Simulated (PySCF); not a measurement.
M06-L on At²⁺ (astatine, charge +2), [Xe] 4f14 5d10 6s2 6p2 6d1, one real determinant (an excited configuration). All numbers are calculated (PySCF 2.14, a scalar-relativistic core potential, in aug-cc-pwCVTZ-PP with ECP60MDF (8s7p6d4f1g, 96 functions)).

```
cycle= 1 E= -261.097392873038  delta_E= -0.0147  |g|= 0.0417  |ddm|= 0.87
cycle= 2 E= -261.102020141386  delta_E= -0.00463  |g|= 0.0295  |ddm|= 0.72
cycle= 3 E= -261.103408454707  delta_E= -0.00139  |g|= 0.0151  |ddm|= 0.374
cycle= 4 E= -261.104412562821  delta_E= -0.001  |g|= 0.00476  |ddm|= 0.603
cycle= 5 E= -261.104459787563  delta_E= -4.72e-05  |g|= 0.00228  |ddm|= 0.0827
cycle= 6 E= -261.104480476902  delta_E= -2.07e-05  |g|= 0.000215  |ddm|= 0.11
cycle= 7 E= -261.10448053319  delta_E= -5.63e-08  |g|= 5.94e-05  |ddm|= 0.00264
cycle= 8 E= -261.104480540291  delta_E= -7.1e-09  |g|= 7.64e-06  |ddm|= 0.00257
cycle= 9 E= -261.104480540382  delta_E= -9.16e-11  |g|= 1.17e-06  |ddm|= 0.000294
converged SCF energy = -261.104480540382  <S^2> = 3.7511302  2S+1 = 4.0005651
```

Highest occupied orbital energy: -12.781 eV; ⟨L²⟩ = 5.49; populations by l: s 4.42, p 8.00, d 10.58, f 0.00.

(1) Can this result be used?

Answers

(1) Not for this state. Self-consistency was reached. ⟨L²⟩ = 5.49 against 12 for a pure F term, so this real determinant mixes terms. Energies and moments cover only the electrons outside the core potential. Spin-orbit coupling is strong in this species (close to jj coupling), so the high-spin LS determinant is a model state, not a physical level. The outer electron is Rydberg-like, and this basis confines it to a smaller radius and binds it less than a complete one would. The s, p, d and f populations moved away from the nominal configuration during the SCF.
